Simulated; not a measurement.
Values are calculated unless marked as measured or tabulated.
Question: Og12+, configuration [Hg] 5f14 6p(1/2: 2, 3/2: 3) 6d(3/2: 4, 5/2: 3) (not the ground configuration). Code: a radial shooting solver on a logarithmic mesh with Libxc functionals. Model: Dirac Kohn-Sham, PBE, spin-unpolarised, spherical densities, finite nucleus; Fermi nuclear charge, rms radius 6.14 fm (estimated from 0.836 A^(1/3) + 0.57 fm). Some entries of the table are withheld. Estimate them.

orbital  occ.  eigenvalue (hartree)  <r^2> (bohr^2)  <1/r> (bohr^-1)
1s1/2       2             -8148.885       0.0001158            214.9
2s1/2       2             -1707.367             (1)            58.90
2p1/2       2             -1674.945        0.001007            60.82
2p3/2       4             -1131.964        0.002154            30.64
3s1/2       2             -468.6234         0.01091            20.23
3p1/2       2             -450.5123        0.009369            20.58
3p3/2       4             -317.9756         0.01536            12.58
3d3/2       4             -287.3841             (2)            12.48
3d5/2       6             -266.4451             (3)            11.44
4s1/2       2             -142.7264         0.04906            8.508
4p1/2       2             -133.3264         0.04698            8.521
4p3/2       4             -94.87665         0.07062            5.823
4d3/2       4             -79.80282         0.06635            5.655
4d5/2       6             -73.99912         0.07284            5.283
4f5/2       6             -54.31054         0.06118            5.077
4f7/2       8             -52.57333         0.06398            4.940
5s1/2       2             -44.28701          0.1861            3.936
5p1/2       2             -39.88061          0.1901            3.863
5p3/2       4             -28.41468          0.2795            2.823
5d3/2       4             -21.87299          0.3069            2.629
5d5/2       6             -20.31606          0.3360            2.476
6s1/2       2             -14.58396             (4)            1.826
6p1/2       2             -12.82107          0.7692            1.736
5f5/2       6                   (5)          0.4145              (6)
5f7/2       8                   (7)          0.4328              (8)
6p3/2       3              -9.90450           1.136            1.321
6d3/2       4              -7.59821           1.447            1.153
6d5/2       3              -7.26347           1.572            1.097

Answer: 
(1) 2s1/2 <r^2> (bohr^2): 0.001625
(2) 3d3/2 <r^2> (bohr^2): 0.01116
(3) 3d5/2 <r^2> (bohr^2): 0.01265
(4) 6s1/2 <r^2> (bohr^2): 0.7050
(5) 5f5/2 eigenvalue (hartree): -12.44496
(6) 5f5/2 <1/r> (bohr^-1): 2.156
(7) 5f7/2 eigenvalue (hartree): -12.07849
(8) 5f7/2 <1/r> (bohr^-1): 2.101

Timing: the calculation behind this took 0.25 s of wall time on one thread (processor not recorded).
